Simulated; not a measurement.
The numbers below are computed, except where a source is named.
Species: Pm3+. Configuration: [Kr] 4d10 4f4 5s1.75 5p6 6s0.25 (fractional occupations, a model configuration). Level of theory: scalar-relativistic Kohn-Sham, OLYP, spin-unpolarised, spherical densities, finite nucleus; Fermi nuclear charge, rms radius 4.962 fm (a radial shooting solver on a logarithmic mesh with Libxc functionals).

X-ray form factor f0, the Fourier transform of the density (f0(0) = 58):

sin(theta)/lambda (1/angstrom)  f0 (electrons)
0.05                                    57.303
0.1                                     55.376
0.15                                    52.613
0.2                                     49.432
0.25                                    46.169
0.3                                     43.044
0.4                                     37.596
0.5                                     33.212
0.6                                     29.585
0.8                                     23.862
1                                       19.885
1.25                                    16.731
1.5                                     14.521
2                                       10.752

Cost: the calculation behind this took 0.16 s of wall time on one thread (processor not recorded).
